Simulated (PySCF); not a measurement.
Partial charges of `C#C[Si@@H]1[C@@H](F)[C@@H]1C=C`

Compound: C₆H₇FSi.
Structure used (GFN2-xTB), in Å, numbered top down from 1:
```xyz
15
C6H7FSi angstrom
C      2.4192    0.5300   -2.2050
C      2.0111    0.3698   -1.0843
Si     1.4197    0.1578    0.6385
C      0.5643   -1.4991    0.9661
F      0.6369   -2.0844    2.2076
C     -0.4209   -0.3280    0.8630
C     -1.3716   -0.3070   -0.2484
C     -2.5663    0.2644   -0.2021
H      2.7677    0.6618   -3.1889
H      2.1104    0.8341    1.7165
H      0.4715   -2.2828    0.2196
H     -0.8609   -0.0513    1.8160
H     -1.0307   -0.7824   -1.1598
H     -3.2285    0.2686   -1.0501
H     -2.9263    0.7509    0.6896
```

Density: PBE0/pcSseg-1 (PySCF); schemes: Mulliken, IAO, Hirshfeld and ESP-fitted. Isolated species at its GFN2-xTB geometry (one conformer only).

Problem. Do the Mulliken, IAO, Hirshfeld and ESP-fitted schemes agree on where the charge is highest?

Solution. The schemes don't all agree: Mulliken Si3 (+0.686); IAO Si3 (+0.786); Hirshfeld Si3 (+0.345); ESP-fitted H9 (+0.323).

Problem. At which atom do the 4 schemes differ most?

Solution. At Si3: from +0.093 (ESP-fitted) to +0.786 e (IAO), 0.693 e apart.

Problem. For which atoms does the sign change between the 4 schemes (beyond +0.03 e in one, beyond −0.03 e in another)?

Solution. C4 and H10.

Problem. Give the atomic charges in each scheme.

Solution. In e:

| atom | environment | Mulliken | IAO | Hirshfeld | ESP-fitted |
| --- | --- | --- | --- | --- | --- |
| C1 | terminal alkyne carbon | -0.163 | -0.171 | -0.070 | -0.402 |
| C2 | alkyne carbon | -0.186 | -0.327 | -0.154 | +0.017 |
| Si3 | SiH silicon | +0.686 | +0.786 | +0.345 | +0.093 |
| C4 | sp3 C–F carbon | +0.065 | -0.062 | -0.029 | -0.079 |
| F5 | alkyl fluorine | -0.315 | -0.307 | -0.117 | -0.182 |
| C6 | sp3 carbon bound to silicon | -0.456 | -0.360 | -0.114 | -0.087 |
| C7 | alkene CH carbon | -0.138 | -0.123 | -0.043 | -0.044 |
| C8 | terminal =CH2 carbon | -0.144 | -0.333 | -0.113 | -0.529 |
| H9 | alkyne hydrogen | +0.070 | +0.208 | +0.102 | +0.323 |
| H10 | Si–H hydrogen | -0.017 | -0.075 | -0.040 | +0.066 |
| H11 | methine hydrogen | +0.124 | +0.154 | +0.049 | +0.145 |
| H12 | methine hydrogen | +0.152 | +0.170 | +0.052 | +0.152 |
| H13 | vinylic hydrogen | +0.099 | +0.144 | +0.044 | +0.128 |
| H14 | vinylic hydrogen | +0.114 | +0.153 | +0.045 | +0.202 |
| H15 | vinylic hydrogen | +0.107 | +0.144 | +0.043 | +0.197 |

Mean size of the charges over all atoms: IAO 0.234 e, Mulliken 0.189 e, ESP-fitted 0.176 e, Hirshfeld 0.091 e. Each set sums to the total charge, 0, to within 0.001 e. The Hirshfeld scheme weights the molecular density at each point by an atom's share of the summed free-atom densities. The ESP scheme is a least-squares fit of atom-centred charges to the potential on four shells outside the van der Waals surface, with the total charge fixed.

Problem. How closely do the schemes follow one another over all atoms?

Solution. Correlation coefficient and root-mean-square difference: IAO with Hirshfeld 0.99, 0.174 e; Mulliken with IAO 0.96, 0.089 e; Mulliken with Hirshfeld 0.93, 0.148 e; IAO with ESP-fitted 0.61, 0.234 e; Hirshfeld with ESP-fitted 0.56, 0.186 e; Mulliken with ESP-fitted 0.50, 0.240 e.

Problem. How many electrons does the IAO scheme count on C6?

Solution. Z − q = 6 − (-0.360) = 6.360.

Problem. Sum the charges by element, for elements with more than one atom.

Solution. 
| element | atoms | Mulliken | IAO | Hirshfeld | ESP-fitted |
| --- | --- | --- | --- | --- | --- |
| C | 6 | -1.022 | -1.376 | -0.523 | -1.124 |
| H | 7 | +0.651 | +0.897 | +0.296 | +1.213 |

Time and hardware: the PBE0/pcSseg-1 NMR shielding run behind this (15 atoms in its input) took 33 s of wall time on one thread of Arm Neoverse V2, with a peak memory of 0.81 GiB. The host was shared with other jobs.
